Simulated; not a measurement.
Reactions of CH₈AlNSi (`NC[SiH2][AlH2]`).

Computed with an electronic-structure code on PBE0-D4/def2-TZVP structures; ΔE is electronic, products minus reactants. CCSD(T)/CBS adds triple-zeta CCSD(T) − MP2 to the extrapolated MP2 energy (def2 sets, frozen cores). This one scheme is used for every species, atoms too. Double bonds are as drawn, so ΔE can hold a change between cis and trans. DFT in def2-TZVPP. Open shells (•) are unrestricted, without spin–orbit coupling. Spin–orbit coupling would lower the free atoms: a little for Al, C, Si. Each species was taken in one conformer, which may not be the lowest. Close contacts that the SMILES don't draw, and that count in the energies: S···Al 2.52 Å in `[AlH2][SiH2]CS[SiH3]`.

```
                                                          reaction  PBE0-D4 (kJ/mol)
             `NC[SiH2][AlH2]` + `BOB` → `BOB[SiH2][AlH2]` + CH₃NH₂               -23
   `NC[SiH2][AlH2]` + `[SiH3]CBS` → `[AlH2][SiH2]BC[SiH3]` + `NCS`               123
       `NC[SiH2][AlH2]` + `[SiH3]S` → `[AlH2][SiH2]CS[SiH3]` + NH₃               -87
   `NC[SiH2][AlH2]` + `C/C=C/N` → `C/C=[C](\N)[AlH2]` + `NC[SiH3]`                -4
       `NC[SiH2][AlH2]` + `CC(O)O` → `CC(O)[O][AlH2]` + `NC[SiH3]`              -120
                     `NC[SiH2][AlH2]` → Al• + C• + 8 H• + N• + Si•              3702
         `NC[SiH2][AlH2]` + `C=C=N` → `C=C=[N][AlH2]` + `NC[SiH3]`              -112
   `NC[SiH2][AlH2]` + `C#CB(C)F` → `C[B](F)[AlH2]` + `C#C[SiH2]CN`                58
                 `NC[SiH2][AlH2]` + H₂O → `O[SiH2][AlH2]` + CH₃NH₂               -83
`NC[SiH2][AlH2]` + `[NH2][AlH2]` → `NC[SiH2][NH][AlH2]` + `[AlH3]`               -41
```

Give the CCSD(T)/CBS values in the same order. (Estimate.)

The program gave: -9, 127, -84, -13, -137, 3726, -124, 49, -88, -55 kJ/mol.

Largest T1 diagnostic: 0.018, for Al•.

Wall-clock times of runs on species here (3 to 15 atoms): PBE0-D4/def2-TZVPP single point (25 runs), 0.2 to 7.5 s each; PBE0-D4/def2-TZVP relaxation (25 runs), 0.8 s to 3.1 min each; CCSD(T)/def2-TZVPP single point (25 runs), 0.3 s to 20 min each; PBE0-D4/def2-TZVP vibrational analysis (20 runs), 0.8 s to 3.6 min each. They ran on 2 to 4 threads of various AMD EPYC, Arm Neoverse and Intel Xeon processors (where recorded). Some hosts were shared with other jobs. The program was a development build.
